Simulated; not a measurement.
# Two structures, one formula

Two relaxed structures of CH5BOSi, closed shell (PBE0-D4/def2-TZVP; forces vanish, vibrations not checked).

A:

C1  (0.403, 0.273, -0.042)
Si2  (0.044, -0.581, -1.479)
B3  (0.206, -0.311, 1.357)
O4  (-0.294, -1.577, 1.500)
H5  (-0.490, -1.958, -1.506)
H6  (0.794, 1.282, -0.143)
H7  (0.242, -0.011, -2.832)
H8  (0.480, 0.316, 2.350)
H9  (-0.375, -1.840, 2.418)
(Å)

B:

```json
{"atom": "C1", "x (Å)": "-0.5474", "y (Å)": "1.2368", "z (Å)": "-0.9347"}
{"atom": "Si2", "x (Å)": "1.0621", "y (Å)": "0.7418", "z (Å)": "-0.6959"}
{"atom": "B3", "x (Å)": "-0.4141", "y (Å)": "-1.4825", "z (Å)": "0.9317"}
{"atom": "O4", "x (Å)": "0.7715", "y (Å)": "-1.6854", "z (Å)": "1.0002"}
{"atom": "H5", "x (Å)": "-1.1400", "y (Å)": "0.8871", "z (Å)": "-1.7724"}
{"atom": "H6", "x (Å)": "-1.0442", "y (Å)": "1.9283", "z (Å)": "-0.2637"}
{"atom": "H7", "x (Å)": "1.7531", "y (Å)": "-0.1726", "z (Å)": "-1.6258"}
{"atom": "H8", "x (Å)": "-1.5817", "y (Å)": "-1.3791", "z (Å)": "0.9302"}
{"atom": "H9", "x (Å)": "1.8843", "y (Å)": "1.2413", "z (Å)": "0.4235"}
```

Computed with an electronic-structure code (basis: def2-TZVPP); correlated methods freeze the cores. B3LYP uses VWN-RPA correlation.

(1) Which structure is lower at CCSD(T), and by how much? (An estimate is asked for; the value comes from the calculation.)

The T1 diagnostic stays at or below 0.018. The restricted Hartree–Fock reference is unstable towards an unrestricted one at one or more of these structures.

Answers

(1) The calculation gives: A, by 81.0 kJ/mol (electronic energy, against the other). By their contacts, A is CH₅BOSi ([OH][BH][CH][SiH2]) and B is a complex of CH₄Si ([CH2][SiH2]) + BHO ([BH][O]).

All methods give the same order:

```json
{"method": "PBE-D4", "E(B) − E(A) (kJ/mol)": "83.7"}
{"method": "r2SCAN-D4", "E(B) − E(A) (kJ/mol)": "90.0"}
{"method": "PBE0-D4", "E(B) − E(A) (kJ/mol)": "97.6"}
{"method": "B3LYP-D4", "E(B) − E(A) (kJ/mol)": "78.1"}
{"method": "wB97M-V", "E(B) − E(A) (kJ/mol)": "82.8"}
{"method": "HF", "E(B) − E(A) (kJ/mol)": "90.6"}
{"method": "MP2", "E(B) − E(A) (kJ/mol)": "80.1"}
{"method": "CCSD", "E(B) − E(A) (kJ/mol)": "85.0"}
{"method": "CCSD(T)", "E(B) − E(A) (kJ/mol)": "81.0"}
```

Labels in which every atom is bracketed show which atoms are joined, not bond orders.

For scale, one of the runs: CCSD(T)/def2-TZVPP, 205 basis functions, launched by `dft run in.yaml --threads 2 --pin off --events-out ev --progress --plain --max-ram 4352MiB`. The run took 83 s on 2 CPU threads of an Arm Neoverse V1 (shared host), with 2.6 GiB of host memory at its peak.
